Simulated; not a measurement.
Relaxation of H9NSi3 (intended: SMILES N[SiH2][SiH2][SiH3]; all coordinates scaled by 0.85). Method: PBE0/def2-TZVP, restricted.

Input:
```yaml
crystal:
  periodic: [false, false, false]
  atoms:
    - { symbol: N, position_ang: [2.3105, 0.3335, 0.1662] }
    - { symbol: Si, position_ang: [0.9155, 0.4877, -0.418] }
    - { symbol: Si, position_ang: [-0.2966, -0.6109, 0.5427] }
    - { symbol: Si, position_ang: [-2.0335, -0.4053, -0.1925] }
    - { symbol: H, position_ang: [2.8378, 0.889, -0.2825] }
    - { symbol: H, position_ang: [2.273, 0.6342, 1.0007] }
    - { symbol: H, position_ang: [0.553, 1.6805, -0.3288] }
    - { symbol: H, position_ang: [0.9243, 0.142, -1.619] }
    - { symbol: H, position_ang: [0.0588, -1.8053, 0.4493] }
    - { symbol: H, position_ang: [-0.3073, -0.2674, 1.7442] }
    - { symbol: H, position_ang: [-2.8394, -1.1256, 0.4349] }
    - { symbol: H, position_ang: [-2.3809, 0.7918, -0.1018] }
    - { symbol: H, position_ang: [-2.0152, -0.7441, -1.3954] }
basis:
  gaussian: { orbitals: def2-TZVP }
hamiltonian:
  xc: pbe0
magnetization:
  spin_polarized: false
relax:
  f_tol: 0.004
  max_steps: 150
  escape_saddle: false
```

Output:

```
[...]
the calculation of the forces begins
reference -25259.53853361 eV, -928.2709195802 hartree; 29, 29 occupied and 167, 167 virtual orbitals, 1355 factors
relax step   8: F+E_penalty+E_count = -25259.53849362 eV  Δ(F+E_penalty+E_count) = -3.018e-3 eV  max|allowed force component| = 7.102e-2 eV/Å  Δτ_max = 0.0973 Å  (29 SCF iters, accepted)
these checks for a lower state are left out or cut short: starts, cluster_reference, orbital_swaps, neighbouring_geometries, increment
integrals: 0.13 GiB planned
1355 factors; their error is unknown
mean field: 1.04 GiB planned
mean field -25259.53962410 eV, -928.2709596550 hartree, gradient 9.3e-6 eV, S^2 0.000000; 0 other end points of the search recorded, 0 dependent functions left out
the calculation of the forces begins
reference -25259.53966408 eV, -928.2709611239 hartree; 29, 29 occupied and 167, 167 virtual orbitals, 1355 factors
relax step   9: F+E_penalty+E_count = -25259.53962410 eV  Δ(F+E_penalty+E_count) = -1.130e-3 eV  max|allowed force component| = 1.671e-2 eV/Å  Δτ_max = 0.0353 Å  (30 SCF iters, accepted)
these checks for a lower state are left out or cut short: starts, cluster_reference, orbital_swaps, neighbouring_geometries, increment
integrals: 0.13 GiB planned
1355 factors; their error is unknown
mean field: 1.04 GiB planned
mean field -25259.53979094 eV, -928.2709657861 hartree, gradient 9.3e-6 eV, S^2 0.000000; 0 other end points of the search recorded, 0 dependent functions left out
the calculation of the forces begins
reference -25259.53983091 eV, -928.2709672548 hartree; 29, 29 occupied and 167, 167 virtual orbitals, 1355 factors
relax step  10: F+E_penalty+E_count = -25259.53979094 eV  Δ(F+E_penalty+E_count) = -1.668e-4 eV  max|allowed force component| = 3.476e-2 eV/Å  Δτ_max = 0.0150 Å  (30 SCF iters, accepted)
these checks for a lower state are left out or cut short: starts, cluster_reference, orbital_swaps, neighbouring_geometries, increment
integrals: 0.13 GiB planned
1355 factors; their error is unknown
mean field: 1.04 GiB planned
mean field -25259.53986725 eV, -928.2709685902 hartree, gradient 9.3e-6 eV, S^2 0.000000; 0 other end points of the search recorded, 0 dependent functions left out
the calculation of the forces begins
reference -25259.53990723 eV, -928.2709700596 hartree; 29, 29 occupied and 167, 167 virtual orbitals, 1355 factors
relax step  11: F+E_penalty+E_count = -25259.53986725 eV  Δ(F+E_penalty+E_count) = -7.630e-5 eV  max|allowed force component| = 2.362e-2 eV/Å  Δτ_max = 0.0189 Å  (30 SCF iters, accepted)
these checks for a lower state are left out or cut short: starts, cluster_reference, orbital_swaps, neighbouring_geometries, increment
integrals: 0.13 GiB planned
1355 factors; their error is unknown
mean field: 1.04 GiB planned
mean field -25259.53983392 eV, -928.2709673655 hartree, gradient 2.0e-5 eV, S^2 0.000000; 0 other end points of the search recorded, 0 dependent functions left out
the calculation of the forces begins
reference -25259.53987391 eV, -928.2709688350 hartree; 29, 29 occupied and 167, 167 virtual orbitals, 1355 factors
relax step  12: F+E_penalty+E_count = -25259.53983392 eV  Δ(F+E_penalty+E_count) = +3.333e-5 eV  max|allowed force component| = 1.546e-2 eV/Å  Δτ_max = 0.0069 Å  (23 SCF iters, rejected (line search))
these checks for a lower state are left out or cut short: starts, cluster_reference, orbital_swaps, neighbouring_geometries, increment
integrals: 0.13 GiB planned
1355 factors; their error is unknown
mean field: 1.04 GiB planned
mean field evaluation 96: about -25259.5399 eV, gradient 2.2e-4 eV
mean field -25259.53989765 eV, -928.2709697074 hartree, gradient 1.5e-5 eV, S^2 0.000000; 0 other end points of the search recorded, 0 dependent functions left out
the calculation of the forces begins
reference -25259.53993763 eV, -928.2709711767 hartree; 29, 29 occupied and 167, 167 virtual orbitals, 1355 factors
relax step  13: F+E_penalty+E_count = -25259.53989765 eV  Δ(F+E_penalty+E_count) = -3.040e-5 eV  max|allowed force component| = 8.141e-3 eV/Å  Δτ_max = 0.0035 Å  (22 SCF iters, accepted)
these checks for a lower state are left out or cut short: starts, cluster_reference, orbital_swaps, neighbouring_geometries, increment
integrals: 0.13 GiB planned
1355 factors; their error is unknown
mean field: 1.04 GiB planned
mean field -25259.53990947 eV, -928.2709701417 hartree, gradient 2.4e-5 eV, S^2 0.000000; 0 other end points of the search recorded, 0 dependent functions left out
the calculation of the forces begins
reference -25259.53994944 eV, -928.2709716109 hartree; 29, 29 occupied and 167, 167 virtual orbitals, 1355 factors
relax step  14: F+E_penalty+E_count = -25259.53990947 eV  Δ(F+E_penalty+E_count) = -1.182e-5 eV  max|allowed force component| = 8.139e-4 eV/Å  Δτ_max = 0.0042 Å  (22 SCF iters, accepted)
these checks for a lower state are left out or cut short: starts, cluster_reference, orbital_swaps, neighbouring_geometries, increment
integrals: 0.13 GiB planned
1355 factors; their error is unknown
mean field: 1.04 GiB planned
mean field -25259.53991549 eV, -928.2709703632 hartree, gradient 1.4e-5 eV, S^2 0.000000; 0 other end points of the search recorded, 0 dependent functions left out
the calculation of the forces begins
reference -25259.53995546 eV, -928.2709718322 hartree; 29, 29 occupied and 167, 167 virtual orbitals, 1355 factors
relax step  15: F+E_penalty+E_count = -25259.53991549 eV  Δ(F+E_penalty+E_count) = -6.027e-6 eV  max|allowed force component| = 4.625e-3 eV/Å  Δτ_max = 0.0055 Å  (23 SCF iters, accepted)
these checks for a lower state are left out or cut short: starts, cluster_reference, orbital_swaps, neighbouring_geometries, increment
integrals: 0.13 GiB planned
1355 factors; their error is unknown
mean field: 1.04 GiB planned
mean field -25259.53991691 eV, -928.2709704153 hartree, gradient 1.5e-5 eV, S^2 0.000000; 0 other end points of the search recorded, 0 dependent functions left out
the calculation of the forces begins
reference -25259.53995688 eV, -928.2709718842 hartree; 29, 29 occupied and 167, 167 virtual orbitals, 1355 factors
relax step  16: F+E_penalty+E_count = -25259.53991691 eV  Δ(F+E_penalty+E_count) = -1.416e-6 eV  max|allowed force component| = 4.773e-3 eV/Å  Δτ_max = 0.0028 Å  (22 SCF iters, accepted)
these checks for a lower state are left out or cut short: starts, cluster_reference, orbital_swaps, neighbouring_geometries, increment
integrals: 0.13 GiB planned
1355 factors; their error is unknown
mean field: 1.04 GiB planned
mean field -25259.53991855 eV, -928.2709704756 hartree, gradient 6.7e-6 eV, S^2 0.000000; 0 other end points of the search recorded, 0 dependent functions left out
the calculation of the forces begins
reference -25259.53995852 eV, -928.2709719444 hartree; 29, 29 occupied and 167, 167 virtual orbitals, 1355 factors
relax step  17: F+E_penalty+E_count = -25259.53991855 eV  Δ(F+E_penalty+E_count) = -1.641e-6 eV  max|allowed force component| = 3.178e-3 eV/Å  Δτ_max = 0.0014 Å  (21 SCF iters, accepted)
integrals: 0.13 GiB planned
1355 factors; their error is unknown
mean field: 1.04 GiB planned
mean field evaluation 128: about -25259.4274 eV, gradient 2.1e0 eV
mean field -25259.53991855 eV, -928.2709704756 hartree, gradient 6.5e-6 eV, S^2 0.000000; 1 other end points of the search recorded, 0 dependent functions left out
the calculation of the forces begins
reference -25259.53995852 eV, -928.2709719444 hartree; 29, 29 occupied and 167, 167 virtual orbitals, 1355 factors
Total energy: -25259.53995852 eV, -928.2709719444 hartree
Atom 0 at     2.726351     0.548375     0.206661 Å, force    -0.003178    -0.000682     0.002859 eV/Å
Atom 1 at     1.163306     0.664154    -0.511380 Å, force     0.001134    -0.000468     0.000122 eV/Å
Atom 2 at    -0.341056    -0.714230     0.641107 Å, force     0.000575     0.000753     0.000623 eV/Å
Atom 3 at    -2.511620    -0.504800    -0.211820 Å, force    -0.000193    -0.000745    -0.000221 eV/Å
Atom 4 at     3.526143     0.921227    -0.280413 Å, force     0.001842     0.000927    -0.000863 eV/Å
Atom 5 at     2.828866     0.663945     1.202072 Å, force     0.000816    -0.000207    -0.001881 eV/Å
Atom 6 at     0.572441     2.039464    -0.552976 Å, force    -0.000166     0.000309    -0.000097 eV/Å
Atom 7 at     1.289533     0.217791    -1.925608 Å, force    -0.000164     0.000172    -0.000249 eV/Å
Atom 8 at     0.086730    -2.139702     0.561310 Å, force    -0.000105    -0.000117    -0.000304 eV/Å
Atom 9 at    -0.361779    -0.329867     2.083999 Å, force    -0.000236    -0.000103    -0.000154 eV/Å
Atom 10 at    -3.458018    -1.388476     0.521602 Å, force    -0.000498     0.000091    -0.000119 eV/Å
Atom 11 at    -2.982309     0.900843    -0.082542 Å, force     0.000230     0.000038    -0.000111 eV/Å
Atom 12 at    -2.538588    -0.878623    -1.652012 Å, force    -0.000057     0.000031     0.000394 eV/Å
Dipole moment:     0.272763     0.152034     0.106729 e Å
```

Vibrations at the relaxed geometry, end of the output:

```
Atom 5 at     2.828866     0.663945     1.202073 Å, force     0.000816    -0.000209    -0.001884 eV/Å
Atom 6 at     0.572441     2.039464    -0.552976 Å, force    -0.000161     0.000311    -0.000101 eV/Å
Atom 7 at     1.289533     0.217791    -1.925608 Å, force    -0.000161     0.000172    -0.000251 eV/Å
Atom 8 at     0.086730    -2.139702     0.561310 Å, force    -0.000110    -0.000116    -0.000305 eV/Å
Atom 9 at    -0.361779    -0.329867     2.083999 Å, force    -0.000237    -0.000103    -0.000158 eV/Å
Atom 10 at    -3.458018    -1.388476     0.521602 Å, force    -0.000496     0.000092    -0.000120 eV/Å
Atom 11 at    -2.982309     0.900843    -0.082542 Å, force     0.000231     0.000041    -0.000109 eV/Å
Atom 12 at    -2.538588    -0.878623    -1.652012 Å, force    -0.000049     0.000029     0.000395 eV/Å
Dipole moment:     0.272763     0.152036     0.106728 e Å
Vibrations: 39.11 76.39 88.73 153.31 208.39 310.52 379.69 391.73 406.89 454.73 502.58 577.02 667.82 687.30 712.14 799.49 853.65 873.93 907.18 930.33 939.63 943.50 962.33 1582.52 2153.72 2187.98 2204.59 2211.97 2215.31 2223.24 2225.42 3597.06 3690.24 cm⁻¹, zero-point energy 2.303529 eV
```

Outcome: the intended bonds are there; minimum. Bonds are judged by distance (1.2 times the sum of covalent radii, 1.32 for bridging hydrogen, 1.5 where pieces are held stiffly; atoms across a flat four-ring of two O, N, S or halogen bridges, and doubly bridged s-block atoms, are not joined).
